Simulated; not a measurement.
Harmonic frequencies (cm⁻¹) at PBE0-D4/def2-TZVP from the program: 75, 138, 239, 389, 533, 593, 673, 832, 890, 910, 943, 945, 964, 1122, 1148, 1183, 1390, 1444, 2227, 2236, 2254, 3054, 3079, 3132.

Each molecule was computed in one conformer, which needn't be the lowest.

(1) Which molecule is it?
A. `[SiH3]CC=S`
B. `C1[SiH2]CS1`
C. `CC([SiH3])=S`
D. `CC[Si]S`

Results:

(1) A.

Wall times of runs on species here: PBE0-D4/def2-TZVP vibrational analysis (4 runs), 72 s to 6.8 min each. They ran on 2 threads of various AMD EPYC, Arm Neoverse and Intel Xeon processors (where recorded). Some shared hosts; development build.
